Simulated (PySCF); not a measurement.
Compound: C3H13NSi2.
SMILES: `N([SiH2][SiH2]CC)C`

The calculation used TDDFT wB97X-D/def2-SVPD, vertical, gas phase, core orbitals frozen in the response in PySCF. Isolated species at its GFN2-xTB geometry (one conformer only). Torsions of this conformer, `[CH3:1][CH2:2][SiH2:3][SiH2:4][NH:5][CH3:6]`: C1–C2–Si3–Si4 58°, C2–Si3–Si4–N5 -105°, Si3–Si4–N5–C6 -177°.

Problem. What does the calculation give for the low-lying excited states?

Solution. 

```
state  λ (nm)  E (eV)       f  |μ| (D)  main configurations (H = HOMO, L = LUMO)
   S1   221.4    5.60  0.0051     0.49                                 H→L (94%)
   S2   194.7    6.37   0.021     0.93                               H→L+1 (84%)
   S3   183.2    6.77  0.0021     0.29     H→L+2 (44%), H→L+4 (20%), H-1→L (17%)
   S4   178.1    6.96   0.033     1.13                               H-1→L (72%)
   S5   173.4    7.15  0.0063     0.48     H→L+3 (40%), H→L+2 (21%), H→L+7 (15%)
   S6   169.7    7.31   0.015     0.74                             H-1→L+1 (70%)
   S7   167.9    7.38   0.063     1.50     H→L+4 (21%), H→L+3 (21%), H→L+6 (14%)
   S8   163.6    7.58  0.0023     0.28     H→L+6 (35%), H-2→L (25%), H→L+4 (24%)
```

Triplets, Tamm–Dancoff:

| state | E (eV) | λ (nm) | main configurations (H = HOMO, L = LUMO) |
| --- | --- | --- | --- |
| T1 | 5.36 | 231.2 | H→L (88%) |
| T2 | 6.01 | 206.4 | H→L+1 (66%), H-1→L+1 (8%) |
| T3 | 6.14 | 201.8 | H-1→L (68%), H-2→L (11%) |

The lowest singlet comes at 221 nm (540 kJ/mol) in the ultraviolet; it is weak; its leading configuration is HOMO→LUMO (94%). The most intense listed level is S7 at 7.38 eV (168 nm, f = 0.063), 1.79 eV above S1. Löwdin shares by element: HOMO nitrogen 56%, silicon 11% or more, carbon 11% or more, hydrogen 7% or more (atoms not listed hold the other 16%); LUMO silicon 50%, hydrogen 14% or more (atoms not listed hold the other 35%). Orbital energies (eV): HOMO-3 -11.15, HOMO-2 -10.37, HOMO-1 -9.86, HOMO -8.56, LUMO 1.58, LUMO+1 1.82, LUMO+2 2.39. Of the 8 states listed, 4 reach f = 0.01 and none stays under 0.0005. The listed states span 1.98 eV, and the widest gap between neighbours is 0.77 eV (S1 to S2). The window holds the lowest 8 singlets.

The TDDFT wB97X-D/def2-SVPD run behind this (19 atoms in its input) took 44 s (wall time) on one thread of Intel Xeon 6975P-C, with a peak memory of 1 GiB. The host was shared, so the time is rough.
